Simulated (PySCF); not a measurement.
# No(99+): ionisation energy

No(99+) [He] 2s1 [2s1/2^1, M_J = 1/2] → No(100+) 1s2, as a difference of total energies. Computed with PySCF 2.14 in an even-tempered Gaussian basis (16 s from 110 bohr⁻², ratio 2.4; 14 p from 150 bohr⁻², ratio 2.4; 5 d from 450 bohr⁻², ratio 2.6; 4 f from 680 bohr⁻², ratio 2.6), with the two-component X2C-1e Hamiltonian. Correlated levels: nothing frozen; the 26 highest virtual spinors dropped. "Screened" scales the spin-orbit matrix elements by Boettger's factors to mimic the two-electron term; Breit and QED terms are absent.

```json
{"method": "GHF (screened spin-orbit)", "ionisation energy (eV)": "42701.3"}
{"method": "GMP2 (screened spin-orbit)", "ionisation energy (eV)": "42701.6"}
```

For this ion Breit and QED terms and the two-electron picture change, all absent here, outweigh the correlation shift from GHF to GMP2.

For comparison: 42632 ± 6 eV (theoretical estimate listed by NIST; NIST Atomic Spectra Database, ionization energies).
